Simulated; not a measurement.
Values are calculated unless marked as measured or tabulated.
Isoelectronic series with 5 electrons, all held in the configuration [He] 2s2 2p1, which need not be the ground one along the series. Level of theory: scalar-relativistic Kohn-Sham, r2SCAN, spin-polarised, spherical densities, finite nucleus; open shells are filled with parallel spins first (spin-orbit coupling, left out, can overturn this in heavy ions); meta-GGA in the generalised Kohn-Sham scheme; Fermi nuclear charge, rms radius of each element as measured or else 0.836 A^(1/3) + 0.57 fm (a radial shooting solver on a logarithmic mesh with Libxc functionals). Total energies (hartree) and mean radii <r> (bohr):

ion    E (hartree)    2p up  2s down    2s up
B        -24.62923    2.242    1.987    1.942
Ne5+    -116.11653   0.6657   0.7405   0.7308
P10+    -276.90881   0.3975   0.4559   0.4521
Ca15+   -507.64849   0.2834   0.3289   0.3269
Mn20+   -809.30598   0.2201   0.2567   0.2555
Zn25+  -1183.17502   0.1797   0.2100   0.2092
Br30+  -1630.89775   0.1516   0.1773   0.1767
Zr35+  -2154.50276   0.1309   0.1530   0.1525
Rh40+  -2756.44421   0.1150   0.1341   0.1338
Sn45+  -3439.67473   0.1025   0.1191   0.1188
Cs50+   -4207.7104  0.09223   0.1068   0.1066
Nd55+   -5064.7426  0.08372  0.09649  0.09632
Tb60+   -6015.7372  0.07654  0.08771  0.08756
Yb65+   -7066.5782  0.07038  0.08011  0.07999
Re70+   -8224.5164  0.06504  0.07344  0.07334
Hg75+   -9498.0285  0.06035  0.06752  0.06744
At80+  -10897.5841  0.05621  0.06221  0.06214
Th85+  -12435.3389  0.05251  0.05740  0.05734

Time and hardware: 18 timed runs behind this took 0.09 to 0.15 s of wall time each (median 0.09 s), on one thread (processor not recorded).
